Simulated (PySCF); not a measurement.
Input of a run (PBE0-D3(BJ)/def2-SVP geometry optimisation, gas phase, def2 core potentials past Kr (PySCF 2.14.0)), started from GFN2-xTB:
```
{"job": {"xc": "PBE0", "basis": "def2-SVP", "d3": "d3bj", "grid": 1, "maxiter": 30, "shake": 0.03, "kind": "geom"}, "charge": 1, "multiplicity": 1}
Os     0.195040     0.076650    -0.531220
C     -1.135720    -0.173350     1.360030
C     -0.600530     1.098220     1.423220
C      0.993910     0.944280     1.374210
C      1.150400    -0.502620     1.396580
C     -0.076900    -1.129680     1.347990
H     -2.141630    -0.389390     1.463510
H     -1.005820     2.059460     1.585040
H      1.615240     1.727840     1.654270
H      2.122520    -0.939800     1.592370
H     -0.242810    -2.218500     1.465540
C      1.650090    -0.142370    -1.639730
O      2.482940    -0.300820    -2.304480
C     -0.368670     1.644440    -1.607200
O     -0.613580     2.530930    -2.218890
O     -1.233010    -1.288440    -1.743120
H     -0.827880    -2.000150    -2.300550
H     -2.019930    -0.979760    -2.239840
```

Output (energies in Eh, forces in Eh/bohr):
```
step   0  E = -586.20931451  max force = 0.151606
step   1  E = -586.25403753  max force = 0.033052
step   2  E = -586.25954800  max force = 0.015140
step   3  E = -586.26195667  max force = 0.015352
step   4  E = -586.26249847  max force = 0.008506
step   5  E = -586.26266465  max force = 0.001293
step   6  E = -586.26271704  max force = 0.002904
step   7  E = -586.26274461  max force = 0.002700
step   8  E = -586.26275246  max force = 0.000808
step   9  E = -586.26275539  max force = 0.000322
optimisation converged
```

Q: Summarise the run.

A: The energy falls by 33.5 kcal/mol over 10 energy and gradient evaluations, the largest force component goes from 0.1516 to 3.2e-04 Eh/bohr, and the atoms move by 0.127 Å rms after alignment. The bond that changes most is C3–C4 (both ends carbon bonded to 2 C, Os and H), which shortens by 0.163 Å. Bonds longer at the end by more than 0.005 Å: 12 of 22; shorter: 10. Among the angles that change most is Os1–C4–H9, from 137.3° to 125.0°. Among the dihedrals that turn most is C12–Os1–C3–H8, from 85° to 103°. The energy never rose by more than 1e-6 Eh on the way. The first step brought 84 % of the lowering.

Q: What are the final bond lengths?

A: Os1–C2 2.272 Å, Os1–C3 2.254 Å, Os1–C4 2.192 Å, Os1–C5 2.256 Å, Os1–C6 2.273 Å, Os1–C12 1.905 Å, Os1–C14 1.905 Å, Os1–O16 2.204 Å, C2–C3 1.413 Å, C2–C6 1.445 Å, C2–H7 1.090 Å, C3–C4 1.439 Å, C3–H8 1.091 Å, C4–C5 1.440 Å, C4–H9 1.089 Å, C5–C6 1.413 Å, C5–H10 1.091 Å, C6–H11 1.090 Å, C12–O13 1.140 Å, C14–O15 1.140 Å, O16–H17 0.967 Å, O16–H18 0.967 Å. Numbering counts from 1 in the input's order; the species is `[O+]#[C-]->[Os+2]1234(<-[OH2])(<-[C-]#[O+])<-[cH]5[cH]->1[cH]->2[cH-]->3[cH]->45` ([OsCp(CO)2(H2O)]+).

The run used 207 basis functions and 84 SCF cycles in all.

PBE0-D3(BJ)/def2-SVP frequencies: not computed here.

The PBE0-D3(BJ)/def2-SVP geometry optimisation behind this (18 atoms in its input) took 4.7 min (wall time) on one thread of AMD EPYC 7R13, with a peak memory of 1 GiB. The host was shared with other jobs, which can slow a run.
